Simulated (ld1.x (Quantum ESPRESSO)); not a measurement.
**Pseudopotential generation for Br: PAW, LDA (PZ), scalar-relativistic.**

* Element: bromine
* Generator: ld1.x (Quantum ESPRESSO) 7.5
* Type: PAW
* Functional: LDA (PZ)
* Relativity: scalar-relativistic
* Frozen core: [Ne]
* Valence charge: 25
* Reference configuration: 3s2 3p6 3d10 4s1.75 4p5.25
* Partial waves: 3s (bound): rcut 0.75, rcutus 0.90 bohr; 4s (bound): rcut 0.75, rcutus 0.90 bohr; 3p (bound): rcut 0.75, rcutus 1.18 bohr; 4p (bound): rcut 0.75, rcutus 1.18 bohr; 3d (bound): rcut 1.15, rcutus 1.30 bohr; 3d channel at -3.8 Ry: rcut 1.15, rcutus 1.30 bohr
* Local potential: all-electron potential smoothed inside 1.10 bohr (lloc = -2)
* Core correction: Bessel-smoothed model core inside 0.70 bohr
* Augmentation charge: PSQ, radius 0.55 bohr

All-electron outer shells of the reference configuration (LDA (PZ), scalar-relativistic, ld1.x):

```
shell  level (eV)  outermost node (bohr)  outermost maximum (bohr)
   2s    -1730.95                   0.06                      0.16
   2p    -1528.25                      –                      0.13
   3s     -237.59                   0.23                      0.48
   3p     -173.60                   0.21                      0.48
   3d      -67.39                      –                      0.43
   4s      -20.53                   0.67                      1.41
   4p       -8.16                   0.70                      1.66
```

Results:

```json
{
  "Cutoffs needed": "110 Ry and 180 Ry (the cutoffs (Ry, on a coarse ladder) from which the occupation-weighted sum of valence levels, in a spherical-Bessel basis at the reference potential, stays within 10 and 1 mRy of its value at 400 Ry)",
  "Ghost test": "no extra level below or beside the all-electron valence levels (s, p, d, f tested) (spherical-Bessel basis up to 400 Ry, 20 bohr box)",
  "Configuration tests": "test run stopped at test 3 of 9 (negative rho)",
  "Lowest eigenvalue of the overlap operator": "0.13 (s channel)",
  "Density cutoff estimated by the generator": "1447 Ry"
}
```

Generation and tests took about 1.3 s on one core of a shared server CPU.
